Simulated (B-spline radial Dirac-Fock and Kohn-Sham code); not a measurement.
**Fm⁵⁴⁺: scattering cross sections and density moments**

System: fermium as Fm⁵⁴⁺, [Kr] 4d10.

Input of the calculation (task.json; shells as n, l, electrons):

```json
{"items": [{
  "Z": 100,
  "q": 54,
  "cfg": [[1, 0, 2], [2, 0, 2], [2, 1, 6], [3, 0, 2], [3, 1, 6], [3, 2, 10], [4, 0, 2], [4, 1, 6], [4, 2, 10]],
  "A": 257,
  "rrms": 5.8852,
  "do": ["scatter"],
  "s": [0.0, 0.05, 0.1, 0.15, 0.2, 0.25, 0.3, 0.35, 0.4, 0.45, 0.5, 0.6, 0.7, 0.8, 0.9, 1.0, 1.1, 1.2, 1.4, 1.6, 1.8, 2.0, 2.5, 3.0, 3.5, 4.0, 5.0, 6.0],
  "pz": [0, 0.1, 0.15, 0.21, 0.31, 0.45, 0.65, 0.95, 1.4, 2.0, 2.9, 4.3, 6.2, 9.1, 13.0, 19.0, 28.0, 41.0, 59.0, 86.0, 130.0],
  "hv_scatter": [2000, 5000, 10000, 20000, 30000, 50000, 500000, 1000000]
}]}
```

Command: `python xray_run.py task.json out`

Method: Dirac-Fock densities. Computed with an atomic code on a B-spline grid.

- Sum of ⟨r⟩: 7.714 bohr
- Sum of ⟨r²⟩: 1.963 bohr²
- Sum of ⟨1/r⟩: 818.40 per bohr
- Langevin diamagnetic susceptibility: -1.55 × 10⁻⁶ cm³/mol
- Lamb shielding (α²/3)Σ⟨1/r⟩: 14530 ppm

Coherent scattering is the Thomson cross section weighted by f₀², without anomalous dispersion; incoherent scattering is Klein-Nishina weighted by S. The Lamb formula is the non-relativistic shielding expression. Electron correlation is left out. A dash stands where the photon energy is too low for the impulse approximation behind that column.

```
hν (keV)  coherent (b)  incoherent (b)  incoherent per electron (b)
       2          1396               –                            –
       5          1339               –                            –
      10          1165               –                            –
      20         767.7           5.482                        0.119
      30         509.7           8.350                        0.182
      50         277.1           12.08                        0.263
     500         6.131           12.46                        0.271
    1000         1.658           9.449                        0.205
```

Incoherent scattering overtakes coherent scattering between 50 and 500 keV.
